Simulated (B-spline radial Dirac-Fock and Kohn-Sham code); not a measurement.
The L2-M23M23 Auger spectrum of Th²⁺

System: Th²⁺ in the configuration [Rn] 5f1 6d1.

Input of the calculation (task.json; shells as n, l, electrons):

```json
{"items": [{
  "Z": 90,
  "q": 2,
  "cfg": [[1, 0, 2], [2, 0, 2], [2, 1, 6], [3, 0, 2], [3, 1, 6], [3, 2, 10], [4, 0, 2], [4, 1, 6], [4, 2, 10], [4, 3, 14], [5, 0, 2], [5, 1, 6], [5, 2, 10], [5, 3, 1], [6, 0, 2], [6, 1, 6], [6, 2, 1]],
  "A": 232,
  "rrms": 5.7848,
  "do": ["binding", "quiet", "double"]
}]}
```

Launch: `python xray_run.py task.json out`

The computed values come from a radial finite-basis atomic code: ΔSCF Dirac-Fock with Breit, self-energy and vacuum polarisation, finite nucleus, configuration average. The two-hole levels come from diagonalising the Coulomb interaction among the jj configurations; intensities are independent-particle Coulomb rates. Kinetic energies are from the vacuum level. The model has no electron correlation. Open outer shells are spectators and are not coupled to the holes.

```csv
kinetic energy (eV),J,leading jj holes (weight),leading LS term (weight),intensity (%)
9898.7,0,M2M2 (1.00),³P0 (0.65),27.8
10694.3,2,M2M3 (1.00),¹D2 (0.68),48.6
10706.4,1,M2M3 (1.00),³P1 (1.00),22.5
11466.0,0,M3M3 (1.00),¹S0 (0.65),0.7
11489.9,2,M3M3 (1.00),³P2 (0.68),0.4
```

The strongest line, by its leading LS label ¹D2, lies at 10694.3 eV. The mean weight of the leading component is 1.00 in jj and 0.73 in LS coupling, so jj labels describe these levels better.
